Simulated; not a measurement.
Th XLVII, configuration [Kr] 4d8. Calculated with a radial shooting solver on a logarithmic mesh with Libxc functionals: non-relativistic Kohn-Sham, TPSS, spin-polarised, spherical densities, point nucleus; open shells are filled with parallel spins first (spin-orbit coupling, left out, can overturn this in heavy ions); meta-GGA in the generalised Kohn-Sham scheme; relativity is left out, which matters for an element this heavy.

Normalised radial functions P(r) = r R(r), r in bohr:

r         3d down  4d down
0.001013   0.0000   0.0000
0.001142   0.0001   0.0000
0.001287   0.0001   0.0001
0.001452   0.0001   0.0001
0.001637   0.0002   0.0001
0.001845   0.0002   0.0002
0.002081   0.0003   0.0002
0.002346   0.0005   0.0003
0.002645   0.0007   0.0004
0.002982   0.0010   0.0006
0.003362   0.0014   0.0009
0.003791   0.0020   0.0013
0.004274   0.0028   0.0018
0.004819   0.0040   0.0025
0.005434   0.0056   0.0036
0.006127   0.0079   0.0050
0.006908   0.0111   0.0070
0.007788   0.0155   0.0098
0.008781   0.0216   0.0136
0.009901   0.0299   0.0189
0.01116    0.0413   0.0260
0.01259    0.0568   0.0358
0.01419    0.0777   0.0489
0.016      0.1056   0.0665
0.01804    0.1428   0.0897
0.02034    0.1915   0.1202
0.02293    0.2549   0.1596
0.02607    0.3424   0.2138
0.02939    0.4468   0.2780
0.03314    0.5764   0.3569
0.03736    0.7342   0.4519
0.04212    0.9221   0.5629
0.0475     1.1401   0.6885
0.05355    1.3851   0.8244
0.06038    1.6505   0.9633
0.06808    1.9250   1.0937
0.07676    2.1925   1.2000
0.08654    2.4322   1.2624
0.09758    2.6203   1.2588
0.11       2.7328   1.1672
0.124      2.7490   0.9703
0.1399     2.6565   0.6604
0.1577     2.4548   0.2450
0.1778     2.1590  -0.2495
0.2005     1.7971  -0.7777
0.226      1.4071  -1.2787
0.2548     1.0295  -1.6859
0.2873     0.6983  -1.9404
0.324      0.4354  -2.0065
0.3653     0.2472  -1.8834
0.4118     0.1263  -1.6105
0.4643     0.0573  -1.2511
0.5236     0.0227  -0.8767
0.5903     0.0077  -0.5503
0.6656     0.0022  -0.3062
0.7504     0.0005  -0.1488
0.8461     0.0001  -0.0622
0.954      0.0000  -0.0220
1.076      0.0000  -0.0064

3d down: eigenvalue -5469.3 eV, 0 radial nodes, <r> = 0.143 bohr, 90 % of the charge inside 0.219 bohr. 4d down: eigenvalue -2502.9 eV, 1 radial node at r = 0.168 bohr, <r> = 0.329 bohr, 90 % of the charge inside 0.478 bohr.

Run time: the run behind this took 0.14 s of wall time on one thread (processor not recorded).
